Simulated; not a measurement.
The numbers below are computed, except where a source is named.
Ionisation ladder of uranium, from U44+ to U65+. Each ion is in the ground configuration listed by NIST, and IE = E(next ion) - E(this ion). Code: a radial shooting solver on a logarithmic mesh with Libxc functionals. Model: Dirac Kohn-Sham, BLYP, spin-unpolarised, spherical densities, finite nucleus; open shells fill j = l - 1/2 first; Fermi nuclear charge, rms radius 5.8571 fm.

species      configuration  E (hartree)  IE, Delta-SCF (eV)  -e(HOMO) (eV)   HOMO  <r> HOMO (bohr)  IE, NIST (eV)       kind  error (eV)
U44+         [Kr] 4d10 4f2  -26853.6000              2140.7         2102.6  4f5/2            0.298           2140     theory        +0.7
U45+         [Kr] 4d10 4f1  -26774.9316              2217.5         2178.9  4f5/2            0.295           2220     theory        -2.5
U46+             [Kr] 4d10  -26693.4388              2579.5         2544.0  4d5/2            0.321           2578     theory        +1.5
U47+              [Kr] 4d9  -26598.6434              2650.9         2615.1  4d5/2            0.320           2646     theory        +4.9
U48+              [Kr] 4d8  -26501.2259              2722.8         2686.7  4d5/2            0.318           2718     theory        +4.8
U49+              [Kr] 4d7  -26401.1650              2795.3         2758.9  4d5/2            0.316           2794     theory        +1.3
U50+              [Kr] 4d6  -26298.4399              2868.3         2831.7  4d5/2            0.314           2867     theory        +1.3
U51+              [Kr] 4d5  -26193.0300              2942.0         2905.1  4d5/2            0.312           2938     theory        +4.0
U52+              [Kr] 4d4  -26084.9151              3077.2         3039.2  4d3/2            0.303           3073     theory        +4.2
U53+              [Kr] 4d3  -25971.8283              3153.6         3115.3  4d3/2            0.302           3147     theory        +6.6
U54+              [Kr] 4d2  -25855.9352              3230.5         3192.0  4d3/2            0.300           3228     theory        +2.5
U55+              [Kr] 4d1  -25737.2160              3307.9         3269.1  4d3/2            0.298           3301     theory        +6.9
U56+                  [Kr]  -25615.6514              3608.3         3571.1  4p3/2            0.311           3602     theory        +6.3
U57+     [Ar] 3d10 4s2 4p5  -25483.0493              3682.8         3645.5  4p3/2            0.309           3675     theory        +7.8
U58+     [Ar] 3d10 4s2 4p4  -25347.7083              3757.6         3720.2  4p3/2            0.308           3753     theory        +4.6
U59+     [Ar] 3d10 4s2 4p3  -25209.6207              3832.4         3795.0  4p3/2            0.307           3827     theory        +5.4
U60+     [Ar] 3d10 4s2 4p2  -25068.7813              4231.2         4190.3  4p1/2            0.281           4214     theory       +17.2
U61+     [Ar] 3d10 4s2 4p1  -24913.2878              4313.0         4272.1  4p1/2            0.280           4299     theory       +14.0
U62+         [Ar] 3d10 4s2  -24754.7880              4536.1         4496.4  4s1/2            0.285           4513     theory       +23.1
U63+         [Ar] 3d10 4s1  -24588.0885              4615.6         4575.8  4s1/2            0.284           4598  semi-emp.       +17.6
U64+             [Ar] 3d10  -24418.4671              7395.8         7310.8  3d5/2            0.136           7393     theory        +2.8
U65+              [Ar] 3d9  -24146.6758              7566.9         7481.1  3d5/2            0.135           7550     theory       +16.9

Reference values: NIST Atomic Spectra Database (exp. = measured, semi-emp. = semi-empirical, theory = theoretical value adopted there). The ionisation energy per charge of the ion left behind rises most, in proportion, at U64+ ([Ar] 3d10), from 72.119 to 113.78 eV. Spin polarisation and multiplet splitting are left out, so open shells lie too high by an amount that depends on their filling.

Beside tabulated values, note that spin-unpolarised runs miss the spin-polarisation part of the exchange energy of open shells.

Timing: 23 timed runs behind this took 0.06 to 0.11 s of wall time each (median 0.09 s), on one thread (processor not recorded).
